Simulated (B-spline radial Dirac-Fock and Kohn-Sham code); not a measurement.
Atomic SCF run for Db⁵⁺

ΔSCF core binding energies without Breit or QED terms, calculated with a radial finite-basis atomic code. Keys: rel is the Hamiltonian (dirac, or spin-free x2c and nr, where L3 and M5 stand for the whole 2p and 3d shells), method is hf or an exchange,correlation pair (spin-unpolarised, also for the hole states), nuc the nuclear model, radius_factor scales its radius, rmax is the box in bohr, h the logarithmic mesh step, order the B-spline order, points the quadrature points per cell, c_factor scales the speed of light, and damp, ndamp, maxit and tol steer the iteration. The run stops when the commutator error falls below 10·tol·max(1, Z/10), or the numerical noise floor, and the energy has settled to about 1e-8 Ha; the virial ratio is −V/T.

Input (task.json):

```json
{"items": [{"Z": 105, "q": 5, "cfg": [[1, 0, 2], [2, 0, 2], [2, 1, 6], [3, 0, 2], [3, 1, 6], [3, 2, 10], [4, 0, 2], [4, 1, 6], [4, 2, 10], [4, 3, 14], [5, 0, 2], [5, 1, 6], [5, 2, 10], [5, 3, 14], [6, 0, 2], [6, 1, 6]], "A": 268, "rrms": 5.9599, "do": "settings", "holes": ["K", "L3", "M5"],
  "settings": [{"rel": "dirac", "method": "hf", "nuc": "fermi", "radius_factor": 1.0, "rmax": 80.0, "h": 0.3, "order": 9, "points": 10, "c_factor": 1.0, "maxit": 60, "damp": 0.0, "ndamp": 3, "tol": 1e-08}]}]}
```

Command: `python xray2_run.py task.json out`

Ground-state iterations:

```
iter   energy (Ha)        error
   1   -39676.97148152  6.31e+00
   2   -39689.00698918  6.44e-01
   3   -39689.08493833  5.62e-01
   4   -39690.15017280  5.34e-01
   5   -39690.01826916  4.98e-01
   6   -39693.80206279  2.49e-02
   7   -39693.80621683  5.02e-03
   8   -39693.80652328  9.68e-04
   9   -39693.80653433  1.61e-04
  10   -39693.80653461  7.17e-06
  11   -39693.80653461  1.85e-07
```

The ground state converged in 11 iterations, with total energy -39693.80653 Ha, virial ratio 1.74836 and highest orbital energy -85.58 eV. ΔSCF binding energies: K (1s) 161973.4 eV, L3 (2p3/2) 23545.0 eV, M5 (3d5/2) 5226.0 eV.
